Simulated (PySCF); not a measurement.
Isomers of C4H11OPSi2, one GFN2-xTB conformer each. Single-point energies are computed at PBE0/pcSseg-1 (PySCF, gas phase, no added dispersion term), electronic only.

Question: Rank them by PBE0/pcSseg-1 energy, lowest first (kcal/mol).
A. `[CH2:1]=[CH:2][SiH2:3][Si@@:4]([CH3:5])([PH2:6])[CH:7]=[O:8]` with C1–C2–Si3–Si4 -103°, C2–Si3–Si4–C5 -86°, Si3–Si4–P6–H 41° and -52°, Si3–Si4–C7–O8 2°
B. `[CH:1]#[C:2][SiH2:3][Si@@H:4]([PH2:5])[O:6][CH2:7][CH3:8]` with C2–Si3–Si4–P5 70°, Si3–Si4–P5–H -57° and 36°, Si3–Si4–O6–C7 -166°, Si4–O6–C7–C8 151°

Answer: A (0.0), B (3.5).

As drawn, the lower has a C=O bond and a C=C bond outside aromatic rings, which the higher lacks; the higher has a C≡C bond and an Si–O bond, which the lower lacks. GFN2-xTB itself gives, in the same order: 43.1, 0.0. GFN2-xTB puts C#C[SiH2][Si@@H](P)OCC lowest instead.

Which frontier levels, dipoles and rotational constants go with these structures?

| SMILES | HOMO (eV, PBE0/pcSseg-1) | LUMO (eV) | dipole (D) | A, B, C (MHz) |
| --- | --- | --- | --- | --- |
| C=C[SiH2][Si@@](C)(P)C=O | -6.79 | -1.48 | 2.63 | 1243, 791.7, 643.5 |
| C#C[SiH2][Si@@H](P)OCC | -7.23 | -0.50 | 0.45 | 1731, 620.5, 491.6 |

Time and hardware: of two timed runs behind this (PBE0/pcSseg-1 NMR shielding; inputs of 19 atoms), the shorter took 50 s of wall time and the longer 90 s, on one thread of Arm Neoverse N1 or Arm Neoverse V2. The hosts were shared with other jobs.
